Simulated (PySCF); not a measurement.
**A survey of 19F NMR shifts**

In vacuum, non-relativistic, a single conformation, equivalent nuclei averaged. Geometry: GFN2-xTB; shielding tensors at PBE0/pcSseg-1 (GIAO); PySCF.

Shieldings were converted by a linear fit to measured shifts: 19F: δ = 146.13 − 0.903σ +14.6 on sp3 carbon (rms 6.0 ppm, 223 shifts, 7.0 ppm with the 5 outliers that the fit left out vs CFCl3, solution or neat liquid). Occasional misses reach two or three times the rms, and more in compound classes unlike the fitted ones.

Task: Give the 19F shifts of `N#CC(F)=C1CC(F)(F)C1`, `C#C/C(F)=C/[C@H](C)C(=C)C`.

Result: 
```
                                                         compound                         environment  δ (ppm)
[N:1]#[C:2][C:3]([F:4])=[C:5]1[CH2:6][C:7]([F:8])([F:9])[CH2:10]1  F8/9: fluorine of a CF2 group (×2)    -92.0
[N:1]#[C:2][C:3]([F:4])=[C:5]1[CH2:6][C:7]([F:8])([F:9])[CH2:10]1                F4: vinylic fluorine   -124.1
                                        C#C/C(F)=C/[C@H](C)C(=C)C                    vinylic fluorine   -115.6
```

Task: Order these by 19F shift, lowest first.
A. C[C@H]([SiH3])OC(F)(F)F
B. C=CCC1=CC=C[C@@]1(C)F
C. C=C(F)C(=C)C#CC(C)C
D. C=CC1=CC(CF)=CCC1

Result: D (-231.4 ppm, fluorine on an sp3 carbon), B (-195.9 ppm, fluorine on an sp3 carbon), C (-114.9 ppm, vinylic fluorine), A (-60.9 ppm, fluorine of an OCF3 group).

Cost: 6 timed runs behind this (PBE0/pcSseg-1 NMR shielding; inputs of 14 to 21 atoms) took 38 s to 1.7 min of wall time each (median 46 s), on one thread of various Arm Neoverse and Intel Xeon processors. The hosts were shared with other jobs.
